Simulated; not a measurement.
`Cl[SiH]1CN1` and `C[Si]1(Cl)CN1` differ in one atom or group.

PBE0-D4/def2-TZVP geometries, multiplicity 1.

| property | `Cl[SiH]1CN1` |
| --- | --- |
| zero-point energy (PBE0-D4/def2-TZVP) / kJ/mol | 138.5 |
| HOMO–LUMO gap (B3LYP/def2-TZVPP) / eV | 6.69 |
| size of the dipole moment (ωB97M-V/def2-TZVPP) / D | 0.45 |
| HOMO energy (PBE/def2-TZVPP) / eV | -5.77 |
| HOMO energy (ωB97M-V/def2-TZVPP) / eV | -9.34 |
| HOMO energy (PBE0/def2-TZVPP) / eV | -7.07 |

**Question.** Give the same properties after the change, and the shifts. (Best estimate.)

**Answer.** Computed: 
```json
{"property": "zero-point energy (PBE0-D4/def2-TZVP) / kJ/mol", "`C[Si]1(Cl)CN1`": "213.6", "shift": "75.1"}
{"property": "HOMO–LUMO gap (B3LYP/def2-TZVPP) / eV", "`C[Si]1(Cl)CN1`": "6.92", "shift": "0.23"}
{"property": "size of the dipole moment (ωB97M-V/def2-TZVPP) / D", "`C[Si]1(Cl)CN1`": "2.70", "shift": "2.25"}
{"property": "HOMO energy (PBE/def2-TZVPP) / eV", "`C[Si]1(Cl)CN1`": "-5.53", "shift": "0.24"}
{"property": "HOMO energy (ωB97M-V/def2-TZVPP) / eV", "`C[Si]1(Cl)CN1`": "-9.13", "shift": "0.21"}
{"property": "HOMO energy (PBE0/def2-TZVPP) / eV", "`C[Si]1(Cl)CN1`": "-6.85", "shift": "0.22"}
```

With PBE0 the HOMO rises by 0.22 eV and the LUMO rises by 0.54 eV, so the gap widens by about 0.32 eV. PBE moves the HOMO by 0.24 eV and ωB97M-V by 0.21 eV. The zero-point energy changes by 75.1 kJ/mol with +9 modes. Dipoles are sizes alone; their direction can turn.

B3LYP here is the variant with VWN-RPA as its local correlation; programs differ in this.

Positive LUMOs are unbound, so they and the gaps depend on the basis.

Wall times of runs on species here (8 to 11 atoms): PBE0-D4/def2-TZVPP single point (2 runs), 3 to 3.6 s each; B97M-V/def2-TZVPP single point (2 runs), 7 to 8 s each; wB97M-V/def2-TZVPP single point (2 runs), 10 to 13 s each; PBE0-D4/def2-TZVP relaxation (2 runs), 36 to 37 s each; PBE0-D4/def2-TZVP vibrational analysis (2 runs), 2.3 to 2.6 min each. They ran on 2 to 4 threads of AMD EPYC 7R43 or Intel Xeon Platinum 8259CL. The hosts were shared, and the program was a development build.
